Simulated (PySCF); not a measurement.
Values are calculated unless marked as measured or tabulated.
## SiGeH5NClO

The system: SiGeH5NClO, a small molecule (built as: Si site whose three back bonds go to GeH3, OH, Cl; end group NH); neutral, doublet. The structure, one conformer, was relaxed in the gas phase by PBE0-D3(BJ)/def2-SVP. No frequency run checks that it is a minimum.

SMILES: [NH][Si](O)(Cl)[GeH3]

```xyz
10

Si    0.180   -0.242   -0.682
Ge   -0.729    0.626    1.333
O     0.493    1.027   -1.689
Cl   -1.201   -1.525   -1.575
N     1.641   -1.117   -0.307
H    -2.128    1.199    1.051
H    -0.853   -0.515    2.358
H     0.179    1.725    1.907
H     0.998    0.843   -2.488
H     1.461   -2.046    0.093
```
(Å; atoms numbered from 1)

EPR values by unrestricted B3LYP, IGLO-III on Cl N O Si, def2-TZVP-core on Ge, pcH-1 on H (-core: s and p functions uncontracted, three tight s functions added).

Problem. Predict g and the largest hyperfine couplings. Where does the spin sit?

Solution. g = 2.0021, 2.0034, 2.0079. The spin sits on N5 (95 %, bonded to 1 Si + 1 H) by Mulliken populations.
```json
{"atom": "N5", "isotope": "14N", "isotropic (MHz)": "25.0", "dipolar, principal values (MHz)": "-39.7, -39.0, 78.7"}
{"atom": "H10", "isotope": "1H", "isotropic (MHz)": "-54.6", "dipolar, principal values (MHz)": "-48.6, -8.1, 56.7"}
{"atom": "H6", "isotope": "1H", "isotropic (MHz)": "38.9", "dipolar, principal values (MHz)": "-1.3, -0.1, 1.4"}
{"atom": "Si1", "isotope": "29Si", "isotropic (MHz)": "27.4", "dipolar, principal values (MHz)": "-4.9, 0.2, 4.7"}
{"atom": "Ge2", "isotope": "73Ge", "isotropic (MHz)": "-15.9", "dipolar, principal values (MHz)": "-5.6, 2.6, 3.1"}
{"atom": "Cl4", "isotope": "35Cl", "isotropic (MHz)": "6.0", "dipolar, principal values (MHz)": "-5.0, -4.6, 9.6"}
```

Problem. How do the isotropic couplings move with BHandHLYP?

Solution. N5 25.0 to 34.0 MHz, H10 -54.6 to -64.2 MHz, H6 38.9 to 29.9 MHz, Si1 27.4 to 40.5 MHz.

Hyperfine couplings lack scalar relativity, which matters from Cu on.

The 2 runs behind this took 5.1 min in all, one thread each of Arm Neoverse V2 on a shared host, launched as `OMP_NUM_THREADS=1 python cluster_run.py task.json out`.
